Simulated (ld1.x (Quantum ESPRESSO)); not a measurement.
The numbers below are computed, except where a source is named.
## Hardness and transferability of assorted potentials

Generated with ld1.x 7.5 (TM, RRKJ, ultrasoft, PAW), atompaw 4.2 or ONCVPSP 4.0.1. The cutoff is in Ry: for ld1.x and atompaw files where the sum of valence levels is converged to 10 mRy in a Bessel basis, for ONCV files where the hardest occupied wave has 1 mHa per electron of residual kinetic energy. The error is the largest all-electron minus pseudo excitation energy over each file’s own test configurations (ionisations up to +4, promotions, holes and added fractions of an electron), all of which were solved. The labels leave out finer settings (local radius, basis sizes, second energies), which also bear on the numbers. Spin-polarised tests are not counted. The rows are a selection from randomly drawn settings: files with unsolved tests, undetermined cutoffs or missed reference levels are left out.

A true bound ghost makes a file unfit for plane-wave use even where its test errors are small: the radial tests pick states by their node count and pass the ghost by.

| element | potential | cutoff (Ry) | largest error (meV) | bound ghosts |
| --- | --- | --- | --- | --- |
| N | TM, LDA (PZ), scalar-relativistic, rc 0.95/1.75 (sp), local s, core correction no, reference 2s2 2p3 | 50 | +1068 | none |
| Ar | ultrasoft, PBE, scalar-relativistic, rc 1.25/1.00/1.15 (spd), local smoothed, core correction yes, reference 3s2 3p6 | 45 | +22 | none |
| Pd | TM, PBE, scalar-relativistic, rc 0.90/1.25/1.15 (spd), local d, core correction no, reference 4s2 4p6 4d10 5s0 5p0 | 140 | -36 | none |
| Pb | RRKJ, PW91, scalar-relativistic, rc 1.90/1.95 (sp), local smoothed, core correction no, reference 6s1.5 6p2.5 | 30 | +149 | s, p, d |
| Cm | TM, LDA (PZ), scalar-relativistic, rc 3.45/3.75/2.30 (spd), local s, core correction yes, reference 6d1 7s2 7p0 | 10 | -123 | none |

(1) Fill in the row for As: PAW, PBE, scalar-relativistic, rc 1.50/2.20 (sp), local smoothed, core correction yes, reference 4s1 4p4.

(2) Fill in the row for Po: TM semilocal, LDA (PZ), scalar-relativistic, rc 1.40/2.30 (sp), local s, core correction no, reference 6s2 6p4.

(3) Fill in the row for Ca: PAW, PBE, scalar-relativistic, rc 2.10/1.95/1.60 (spd), local smoothed, core correction yes, reference 3s2 3p6 3d1 4s1 4p0.

Answers

(1) cutoff 15 Ry, largest error -399 meV, bound ghosts: s.

(2) cutoff 70 Ry, largest error +337 meV, bound ghosts: none.

(3) cutoff 30 Ry, largest error +2.0 meV, bound ghosts: none.

Cost: 8 timed runs behind this needed 0.9 to 4.3 s of wall time each (median 1.8 s), on one thread (processor not recorded).
